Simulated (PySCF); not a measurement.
Al$_{2}$Br$_{4}$Cl$_{2}$, singlet, at a GFN2-xTB geometry (such geometries of metal compounds can be far from the true shape). Base run: PySCF with HF/3-21G.

The PySCF input:
```python
from pyscf import gto, scf

mol = gto.M(
    atom='''
Al    1.575955    0.005173    0.008048
Al   -1.575955   -0.005173   -0.008048
Cl   -0.005018    1.560101   -0.020192
Br    2.609330   -0.000764    2.001339
Br    2.629573    0.017962   -1.974586
Cl    0.005018   -1.560101    0.020192
Br   -2.629798    0.052145    1.973678
Br   -2.609105   -0.069343   -2.000432
''',
    basis='3-21g',
    charge=0,
    spin=0,
    verbose=4,
)

mf = scf.RHF(mol)
mf.kernel()
```

Each row names what was changed in the base input (with any setting that the change needs).

```json
[
 {"change": "base", "ΔE vs base (mEh)": "0.000", "fitting functions": "-"},
 {"change": "auxbasis = cc-pvtz-jkfit", "ΔE vs base (mEh)": "2.340", "fitting functions": "1312"},
 {"change": "auxbasis = even-tempered beta=3.0", "ΔE vs base (mEh)": "-233.1", "fitting functions": "802"},
 {"change": "auxbasis = even-tempered beta=1.6", "ΔE vs base (mEh)": "2.951", "fitting functions": "1746"},
 {"change": "auxbasis = default (with mf = mf.density_fit())", "ΔE vs base (mEh)": "4.753", "fitting functions": "1576"},
 {"change": "auxbasis = def2-svp-ri", "ΔE vs base (mEh)": "?", "fitting functions": "?"},
 {"change": "auxbasis = cc-pvqz-jkfit", "ΔE vs base (mEh)": "2.328", "fitting functions": "1464"},
 {"change": "auxbasis = even-tempered beta=2.0", "ΔE vs base (mEh)": "6.924", "fitting functions": "1202"},
 {"change": "auxbasis = autoaux", "ΔE vs base (mEh)": "?", "fitting functions": "?"},
 {"change": "only_dfj = on; auxbasis = def2-universal-jfit", "ΔE vs base (mEh)": "?", "fitting functions": "?"}
]
```

Task: Some entries are withheld; supply them.

Result: 
- auxbasis = def2-svp-ri, ΔE vs base (mEh): -1822.9
- auxbasis = def2-svp-ri, fitting functions: 756
- auxbasis = autoaux, ΔE vs base (mEh): 3.327
- auxbasis = autoaux, fitting functions: 1484
- only_dfj = on; auxbasis = def2-universal-jfit, ΔE vs base (mEh): -22.536
- only_dfj = on; auxbasis = def2-universal-jfit, fitting functions: 436

A fitting set is made for a task (jfit for Coulomb, jkfit for Coulomb and exchange, ri for correlation) and for a family of orbital bases.
